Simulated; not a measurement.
Spin states of OTa ([O]=[Ta]). Each multiplicity (2, 4) was relaxed separately from this start (or a copy with other small noise):

```xyz
2

Ta     0.0224    -0.0207    -0.8562
O     -0.0224     0.0207     0.8562
```

Charge 0. Energies are electronic, without zero-point terms. Only these multiplicities were tried. The multiplicity alone is fixed; the spatial state is the one that the search reached.

Q: Give the order of the spin states from PBE/def2-TZVP with def2 ECPs (unrestricted).

A: Doublet < quartet. The doublet lies lowest; the quartet follows 5.3 kcal/mol above it.

```tsv
state	ΔE (kcal/mol)	<S²>	point group	bonding	Hessian
doublet	0.0	1.02	C∞v	same bonds	minimum
quartet	5.3	3.77	C∞v	same bonds	minimum
```

- doublet: Bond lengths (Å): Ta1–O2 1.700.
- quartet: Distances (Å): Ta1–O2 1.715.

Spin–orbit coupling is left out, which matters for heavy atoms.
doublet: <S²> is 1.02 against 0.75 for a pure state.
